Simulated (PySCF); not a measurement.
C2H5FO2Si, SMILES C[Si@H](F)C(=O)O. Atoms are numbered in the order given.

```xyz
11

C     -1.8598    -0.5302     0.8896
Si    -0.6289     0.5551     0.0144
F     -0.9960     0.6750    -1.5692
C      1.1000    -0.2456     0.2421
O      1.4951    -0.5110     1.3554
O      1.8207    -0.4839    -0.8663
H     -2.8580    -0.0672     0.9259
H     -1.9453    -1.5045     0.3829
H     -1.5137    -0.7070     1.9205
H     -0.5470     1.9298     0.5691
H      2.6653    -0.8840    -0.5800
```

Geometry optimised at B3LYP-D3(BJ)/def2-SVP. The structure was generated by enumeration; whether it is a known compound was not checked. The values are those of a single conformer.

Two levels are set side by side: PBE/pcSseg-1 (PySCF) and B3LYP/pcSseg-1 (PySCF). GIAO shifts against CFCl3 (¹⁹F), H2O (¹⁷O), TMS (²⁹Si), TMS (¹H), TMS (¹³C) at the same level; non-relativistic, no solvent, atoms listed together averaged. Differences are taken from unrounded values.

| quantity | B3LYP |
|---|---|
| δ(¹³C) of C1 (ppm) | -0.7 |
| δ(²⁹Si) of Si2 (ppm) | -9.7 |
| δ(¹⁹F) of F3 (ppm) | -202.2 |
| δ(¹³C) of C4 (ppm) | 190.1 |
| δ(¹⁷O) of O5 (ppm) | 504.8 |
| δ(¹⁷O) of O6 (ppm) | 248.0 |
| δ(¹H) of H10 (ppm) | 5.20 |
| δ(¹H) of H11 (ppm) | 6.73 |

### Question
What does PBE give, and how far is it from B3LYP? (Estimate from the structure and the level; the computed values follow.)

### Answer

```
quantity                 PBE  PBE minus B3LYP
--------------------  ------  ---------------
δ(¹³C) of C1 (ppm)      -0.4              0.3
δ(²⁹Si) of Si2 (ppm)    -5.6              4.1
δ(¹⁹F) of F3 (ppm)    -219.9            -17.7
δ(¹³C) of C4 (ppm)     184.0             -6.1
δ(¹⁷O) of O5 (ppm)     492.0            -12.8
δ(¹⁷O) of O6 (ppm)     257.7              9.7
δ(¹H) of H10 (ppm)      5.50             0.29
δ(¹H) of H11 (ppm)      6.68            -0.05
```

Rough cost on one machine, each run with all the roots and properties that it gave: B3LYP against PBE within a factor of 2.
